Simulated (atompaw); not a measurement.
Scattering properties, PAW (atompaw) potential for Th

```
Element                 : Th (Z = 90)
Generator               : atompaw 4.2.0.5
Type                    : PAW
Functional              : PBEsol
Relativity              : scalar-relativistic
Frozen core             : [Xe] 4f14 5d10
Valence charge          : 12
Reference configuration : 5f0 6s2 6p6 6d2 7s0 7p0 (charge +2)
Partial waves           : 6s (bound): rc 2.25 bohr; 7s (bound, empty): rc 3.00 bohr; 6p (bound): rc 2.75 bohr; 7p (bound, empty): rc 2.60 bohr; 6d (bound): rc 3.00 bohr; 6d channel at -0.3 Ry: rc 3.00 bohr; 5f (bound, empty): rc 3.00 bohr; 5f channel at -0.75 Ry: rc 1.80 bohr
Local potential         : troulliermartins scheme with l = 4 at -0.5 Ry, radius 2.30 bohr
Core correction         : smooth core density matched at 2.85 bohr
Augmentation charge     : besselshape compensation charge, radius 2.25 bohr; PAW radius 3.00 bohr; waves and projectors: custom rrkj gramschmidtortho
```

The phase is arctan(r·u′/u) with u = r·R(r), unwrapped; energies in Ry, scanned from -6 to 5 Ry. A pole is an energy at which the radial function vanishes at the test radius. The pseudo phase is shifted by a multiple of π to meet the all-electron one at the reference energy, and phase errors are pseudo minus all-electron; the curves can meet again beyond the range given. Levels narrower than the energy grid can be missing from the lists of poles.

```json
{"channel": "s", "radius (bohr)": "3.02", "reference energy (Ry)": "-1.10", "poles, all-electron": "-4.25, 1.69", "poles, pseudo": "-4.25, -1.38, 1.76", "unbroken range about the reference energy with phases within 0.05 rad": "-1.3 to 3.6", "phase error 1 Ry above the reference energy (rad)": "+0.025"}
{"channel": "p", "radius (bohr)": "3.02", "reference energy (Ry)": "-0.75", "poles, all-electron": "-2.39, 3.46", "poles, pseudo": "-2.39, 3.60", "unbroken range about the reference energy with phases within 0.05 rad": "the whole range", "phase error 1 Ry above the reference energy (rad)": "+0.004"}
{"channel": "d", "radius (bohr)": "3.02", "reference energy (Ry)": "-1.09", "poles, all-electron": "-0.09", "poles, pseudo": "-0.09, 4.05", "unbroken range about the reference energy with phases within 0.05 rad": "below 1.8", "phase error 1 Ry above the reference energy (rad)": "-0.000"}
{"channel": "f", "radius (bohr)": "3.02", "reference energy (Ry)": "-1.23", "poles, all-electron": "-1.09, 3.01", "poles, pseudo": "-1.09, 3.95", "unbroken range about the reference energy with phases within 0.05 rad": "below 0.5", "phase error 1 Ry above the reference energy (rad)": "+0.001"}
```

Note: ghost state, extra bound levels that the all-electron valence spectrum of the same l lacks: s at -18.7 eV. A true bound ghost makes a file unfit for plane-wave use.

Phases in the s channel:

| E (Ry) | all-electron | pseudo |
| --- | --- | --- |
| -6.00 | 1.397 | 4.535 |
| -5.52 | 1.380 | 4.518 |
| -5.04 | 1.349 | 4.486 |
| -4.56 | 1.202 | 4.335 |
| -4.08 | -1.685 | 1.453 |
| -3.60 | -1.763 | 1.373 |
| -3.12 | -1.808 | 1.326 |
| -2.64 | -1.861 | 1.271 |
| -2.16 | -1.941 | 1.186 |
| -1.68 | -2.094 | 1.020 |
| -1.20 | -2.504 | -2.499 |
| -0.72 | -3.599 | -3.570 |
| -0.24 | -4.278 | -4.249 |
| 0.24 | -4.502 | -4.482 |
| 0.72 | -4.605 | -4.591 |
| 1.20 | -4.667 | -4.657 |
| 1.68 | -4.712 | -4.705 |
| 2.16 | -4.749 | -4.747 |
| 2.64 | -4.783 | -4.788 |
| 3.12 | -4.820 | -4.837 |
| 3.60 | -4.866 | -4.911 |
| 4.08 | -4.931 | -5.062 |
| 4.56 | -5.049 | -5.628 |

Timing: the atompaw run behind this took 15 s on one thread (processor not recorded).
